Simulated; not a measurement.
Values are calculated unless marked as measured or tabulated.
Fm, configuration [Rn] 5f11.5 7s2 7p0.5 (fractional occupations, a model configuration). Level of theory: Dirac Kohn-Sham, LDA (Slater exchange, Perdew-Wang correlation), spin-unpolarised, spherical densities, finite nucleus; open shells fill j = l - 1/2 first; Fermi nuclear charge, rms radius 5.89 fm (estimated from 0.836 A^(1/3) + 0.57 fm) (a radial shooting solver on a logarithmic mesh with Libxc functionals).

Normalised radial functions P(r) = r R(r) (large component), r in bohr:

r	6p3/2	7p3/2
0.001622	0.0039	0.0009
0.002269	0.0070	0.0016
0.003176	0.0125	0.0029
0.004444	0.0219	0.0050
0.006219	0.0373	0.0085
0.008772	0.0617	0.0141
0.01227	0.0952	0.0218
0.01718	0.1347	0.0308
0.02404	0.1658	0.0379
0.03363	0.1588	0.0363
0.04707	0.0770	0.0176
0.06586	-0.0821	-0.0188
0.09216	-0.2212	-0.0505
0.129	-0.1586	-0.0361
0.1805	0.1399	0.0322
0.2525	0.3194	0.0727
0.3534	0.0061	0.0001
0.4945	-0.4392	-0.1003
0.692	-0.2559	-0.0523
0.9683	0.4571	0.1121
1.355	0.8957	0.1806
1.911	0.7475	0.0493
2.675	0.3676	-0.1888
3.743	0.1076	-0.3900
5.237	0.0167	-0.4457
7.329	0.0011	-0.3403
10.26	0.0000	-0.1727
14.35	0.0000	-0.0552
20.08	0.0000	-0.0101

6p3/2: eigenvalue -24.423 eV, 4 radial nodes at r = 0.0561, 0.157, 0.355, 0.788 bohr, <r> = 1.67 bohr, 90 % of the charge inside 2.44 bohr. 7p3/2 (empty): eigenvalue -1.178 eV, 5 radial nodes at r = 0.0561, 0.157, 0.354, 0.775, 2.06 bohr, <r> = 6.03 bohr, 90 % of the charge inside 9.12 bohr.

The calculation behind this needed 0.3 s (wall time) on one thread (processor not recorded).
